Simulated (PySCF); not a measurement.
These are PBE-D3(BJ)/def2-TZVP // B3LYP-D3(BJ)/def2-SVP (PySCF) values and carry that method's errors. Gas-phase values, no solvent. One relaxed conformer stands for a flexible species; it need not be the lowest. Excitations are Tamm–Dancoff values on a coarser integration grid. The basis has no diffuse functions, so Rydberg states are missing or too high.

Reference species: [B(CH3)3(H2O)] (neutral, multiplicity 1).

| Quantity | Result |
|---|---|
| HOMO–LUMO gap | 5.51 eV |
| HOMO | -6.45 eV |
| S1–T1 gap (TDA) | 0.08 eV |
| S1 excitation (TDA) | 5.54 eV |

After one change: the HOMO–LUMO gap goes up by 0.81 eV; the HOMO rises by 0.17 eV; the S1–T1 gap (TDA) is nearly the same; the S1 excitation (TDA) rises by 0.81 eV.

What was changed between the two runs? The new species is one of these.
A. [B(CH3)3(O(CH3)2)]
B. [B(CH3)3(N(CH3)3)]
C. [B(CH3)3(S(CH3)2)]
D. [B(CH3)3(H2S)]

A, [B(CH3)3(O(CH3)2)]
